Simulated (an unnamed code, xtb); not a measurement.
## C3H3BBrNO: 6 structures ranked

6 gas-phase structures of C3H3BBrNO, from a drawn sample of its isomers (lower ones may exist). Each was relaxed with GFN2-xTB:

A. `Bc1cnc(Br)o1`, a singlet
B. `Bc1nc(Br)co1`, a singlet
C. `Bc1coc(Br)n1`, a singlet
D. `Bc1ocnc1Br`, a singlet
E. `Bc1ncc(Br)o1`, a singlet
F. `Bc1ncoc1Br`, a singlet

Question: Estimate their order in r2SCAN-D4/def2-SVP//GFN2-xTB energy at these geometries, lowest first.

Answer: Calculated order at r2SCAN-D4/def2-SVP//GFN2-xTB: D (0.0), A (1.3), B (4.6), E (5.0), F (6.2), C (6.9) kcal/mol. Less than 1 kcal/mol parts B and E; F and C, so the order within those pairs means little.

Energies above the lowest of each column, in kcal/mol; the last columns are at r2SCAN-D4/def2-SVP geometries:

```tsv
structure	GFN2-xTB	HF/STO-3G	r2SCAN-D4/def2-SVP//GFN2-xTB	r2SCAN-D4/def2-SVP	CCSD(T)/def2-SVP + ΔMP2/def2-TZVPP
D	0.0	0.4	0.0	0.0	0.0
A	0.8	0.0	1.3	1.4	1.3
B	3.7	3.2	4.6	4.8	4.9
E	4.0	2.6	5.0	5.1	5.3
F	4.7	3.0	6.2	6.1	4.5
C	4.9	2.8	6.9	6.8	5.0
```

CCSD(T)/def2-SVP + ΔMP2/def2-TZVPP puts D lowest; HF/STO-3G picks A. CCSD(T)/def2-SVP + ΔMP2/def2-TZVPP orders those it was run on as D (0.0), A (1.3), F (4.5), B (4.9), C (5.0), E (5.3) kcal/mol. Less than 1 kcal/mol parts F and B; B and C; C and E, so the order within those pairs means little. Flexible structures stand in one conformer each, not always the lowest. ΔMP2 is the change of the MP2 energy from the smaller to the larger basis.

Over these structures GFN2-xTB departs from r2SCAN-D4/def2-SVP//GFN2-xTB by 0.5 kcal/mol on average once a common shift is removed. The r2SCAN-D4/def2-SVP//GFN2-xTB energy: about 1.6 s on a shared host (unnamed code, xtb 6.7.1).

Hardware for the timed run behind this: 2 threads of Intel Xeon 6975P-C (Granite Rapids). The machine was shared, and the unnamed code was a development build.
